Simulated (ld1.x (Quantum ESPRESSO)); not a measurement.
## neptunium (Np) TM semilocal: all-electron and pseudo phase curves

ld1.x (Quantum ESPRESSO) 7.5 input, shortened:

```
&input
   title='Np', zed=93., rel=1, dft='PBE', iswitch=3,
   config='[Rn] 5f4 6d1 7s0.5 7p0'
 /
 &inputp
   pseudotype=1, tm=.true., lloc=1,
   nlcc=.false.
 /
4
7S  1  0   0.50   0.00  2.65  2.65  0.0
6D  3  2   1.00   0.00  3.65  3.65  0.0
5F  4  3   4.00   0.00  1.65  1.65  0.0
6P  2  1   6.00   0.00  2.80  2.80  0.0
 &test
   configts(1)='5f4 6p6 6d1 7s0.5 7p0'
 /
```

The phase is arctan(r·u′/u) with u = r·R(r), unwrapped; energies in Ry, scanned from -4 to 5 Ry. A pole is an energy at which the radial function vanishes at the test radius. The pseudo phase is shifted by a multiple of π to meet the all-electron one at the reference energy, and phase errors are pseudo minus all-electron; the curves can meet again beyond the range given. Levels narrower than the energy grid can be missing from the lists of poles.

Task: For each channel, where are the poles, and over which energies does the pseudopotential scatter like the atom?

Result:

```json
{"channel": "s", "radius (bohr)": "3.95", "reference energy (Ry)": "-0.90", "poles, all-electron": "-0.15, 3.99", "poles, pseudo": "-0.26, 0.72, 4.73", "unbroken range about the reference energy with phases within 0.05 rad": "below -0.1", "phase error 1 Ry above the reference energy (rad)": "-0.171"}
{"channel": "p", "radius (bohr)": "3.95", "reference energy (Ry)": "-2.47", "poles, all-electron": "-2.44, 0.87", "poles, pseudo": "-2.44, 0.58, 4.21", "unbroken range about the reference energy with phases within 0.05 rad": "below -0.9", "phase error 1 Ry above the reference energy (rad)": "-0.005"}
{"channel": "d", "radius (bohr)": "3.95", "reference energy (Ry)": "-0.81", "poles, all-electron": "-0.55, 2.53", "poles, pseudo": "-0.55, 2.38", "unbroken range about the reference energy with phases within 0.05 rad": "below 0.5", "phase error 1 Ry above the reference energy (rad)": "-0.008"}
{"channel": "f", "radius (bohr)": "3.95", "reference energy (Ry)": "-1.02", "poles, all-electron": "-1.00, 1.41", "poles, pseudo": "-1.00, 1.43", "unbroken range about the reference energy with phases within 0.05 rad": "below 2.7", "phase error 1 Ry above the reference energy (rad)": "+0.004"}
```

Note: ghost state, extra bound levels that the all-electron valence spectrum of the same l lacks: p at -8.0 eV; the semilocal form is local in each channel, so this says nothing of the separable form that plane-wave codes build from it. A true bound ghost makes a file unfit for plane-wave use.

Phases in the s channel:

```csv
E (Ry),all-electron,pseudo
-4.00,1.422,1.420
-3.52,1.406,1.405
-3.04,1.385,1.383
-2.56,1.353,1.351
-2.08,1.297,1.294
-1.60,1.162,1.155
-1.12,0.336,0.324
-0.64,-1.338,-1.345
-0.16,-1.569,-1.614
0.32,-1.672,-4.099
0.80,-1.782,-4.734
1.28,-2.031,-4.831
1.76,-3.475,-4.952
2.24,-4.401,-5.325
2.72,-4.573,-7.130
3.20,-4.646,-7.624
3.68,-4.690,-7.745
4.16,-4.724,-7.805
4.64,-4.756,-7.847
```

The phases are scanned on a grid, which can step over a narrow ghost, so a range of agreement may be shorter than given.

Timing: the calculation behind this took 6.2 s of wall time on one thread (processor not recorded).
